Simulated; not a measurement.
`CB(C)BN` + `[OH][SnH]([OH])[Br]` → `C[O][SnH]([OH])[Br]` + `CBBN`  (substitution at a C–B bond)

Program: an electronic-structure code. Geometries: PBE0-D4/def2-TZVP. ΔE: electronic, gas phase. CCSD(T)/CBS adds triple-zeta CCSD(T) − MP2 to the extrapolated MP2 energy (def2 sets, frozen cores). Functionals use def2-TZVPP. Elements past krypton have def2 core potentials. For Br, Sn outer-core shells are correlated without core-valence functions, which leaves a few kJ/mol of doubt a bond. Scalar relativity is left out up to krypton. Each species was taken in one conformer, which may not be the lowest.

`CB(C)BN`:

```xyz
14

C    -0.663   -1.017   -1.270
B    -0.362   -0.110   -0.024
C    -1.151   -0.389    1.306
B     0.729    1.171   -0.136
N     2.105    1.089    0.072
H    -1.647   -1.495   -1.254
H    -0.499   -0.549   -2.243
H     0.073   -1.835   -1.205
H    -2.034    0.270    1.256
H    -0.630   -0.116    2.227
H    -1.540   -1.408    1.390
H     0.314    2.269   -0.426
H     2.721    1.880   -0.010
H     2.586    0.241    0.318
```

`[OH][SnH]([OH])[Br]`:

Cartesian coordinates in Å:
```
O -0.867 1.328 0.546
Sn -0.012 -0.411 0.335
O 1.824 -0.087 -0.211
Br -1.251 -1.523 -1.496
H -1.626 1.436 -0.034
H 0.029 -1.330 1.751
H 1.903 0.587 -0.892
```

`C[O][SnH]([OH])[Br]`:

```xyz
10

C     1.461   -0.063    0.963
O     0.132   -0.485    0.756
Sn   -0.804   -0.205   -0.928
O    -2.681   -0.297   -0.450
Br   -0.206    2.077   -1.676
H     2.178   -0.666    0.391
H     1.611    0.991    0.701
H     1.687   -0.186    2.025
H    -0.496   -1.348   -2.139
H    -2.882    0.184    0.357
```

`CBBN`:

```xyz
11

C    -0.634   -0.694    1.514
B    -0.414    0.494    0.523
B     0.735    0.517   -0.696
N     0.547    0.150   -2.027
H    -1.668   -0.794    1.856
H    -0.063   -0.412    2.415
H    -0.254   -1.665    1.192
H    -1.051    1.495    0.748
H     1.849    0.888   -0.409
H     1.280    0.192   -2.714
H    -0.328   -0.172   -2.403
```

```
             level  ΔE (kcal/mol)
           ωB97M-V           25.5
            B2PLYP           24.7
            r2SCAN           25.8
   CCSD/def2-TZVPP           24.8
CCSD(T)/def2-TZVPP           25.0
    MP2/def2-QZVPP           26.7
      HF/CBS(def2)           21.8
     MP2/CBS(def2)           26.9
```

(1) What does CCSD(T)/CBS give? (Estimate.)

Largest T1 diagnostic among the species: 0.012.

## Answers

(1) The program gave: +25.4 kcal/mol. The listed levels differ from it by 0.1, -0.7, 0.4, -0.6, -0.4, 1.3, -3.6, 1.5 kcal/mol.

In def2-TZVPP, CCSD(T) changes the Hartree–Fock value by +3.1 kcal/mol (the triples alone add +0.2 kcal/mol) and MP2 changes it by +4.5 kcal/mol.

CCSD(T)/CBS has its own doubt, a few kJ/mol and more with outer-core shells, so smaller differences from it don't rank the levels.

Wall-clock times of runs on species here (7 to 14 atoms): PBE0-D4/def2-TZVPP single point (4 runs), 2.2 to 7 s each on 2 to 4 threads; B97M-V/def2-TZVPP single point (2 runs), 8.5 to 11 s each on 2 threads; wB97M-V/def2-TZVPP single point (4 runs), 9 to 23 s each on 2 to 4 threads; PBE0-D4/def2-TZVP relaxation (4 runs), 23 to 50 s each on 2 to 4 threads, plus one NVIDIA H100 GPU for 2 of the runs; CCSD(T)/def2-TZVPP single point (4 runs), 5.5 s to 2.6 min each on 2 to 4 threads, plus one NVIDIA H100 GPU for 2 of the runs; PBE0-D4/def2-TZVP vibrational analysis (2 runs), 82 s to 2.1 min each on 2 threads, plus one NVIDIA H100 GPU for one of the runs. They ran on AMD EPYC 7R13 or Arm Neoverse V2. The hosts and some GPUs were shared, and the program was a development build.
